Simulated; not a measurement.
CH5FOSi, SMILES `FCO[SiH3]` at its PBE0-D4/def2-TZVP geometry, where that method's forces vanish. The species carries charge 0 and has multiplicity 1.

```xyz
9

F     0.0708    1.4986    1.2852
C     0.7802    1.0963    0.1739
O    -0.0267    0.3987   -0.6849
Si   -0.7448   -1.0503   -0.3118
H     1.1371    1.9953   -0.3336
H     1.6149    0.4846    0.5393
H     0.2207   -1.8880    0.4505
H    -1.0768   -1.6769   -1.6107
H    -1.9753   -0.8582    0.4922
```

(1) What forces (eV/Å) does r2SCAN-D4/def2-TZVPP give on these atoms? (An estimate is asked.)

Results:

(1) The calculation gave: 
```
F1  -0.208  0.094  0.299
C2   0.380  0.049 -0.122
O3  -0.164 -0.104 -0.207
Si4 -0.017 -0.046  0.014
H5  -0.005  0.007 -0.003
H6   0.010 -0.016  0.009
H7  -0.023  0.012 -0.011
H8   0.003  0.012  0.037
H9   0.023 -0.008 -0.015
```

Wall-clock times of runs on this molecule (9 atoms): PBE0-D4/def2-TZVPP single point, 3.3 s; PBE0-D4/def2-TZVP vibrational analysis, 2 min. They ran on 2 threads of Arm Neoverse V1. The hosts were shared, so the times are rough. The program was a development build.
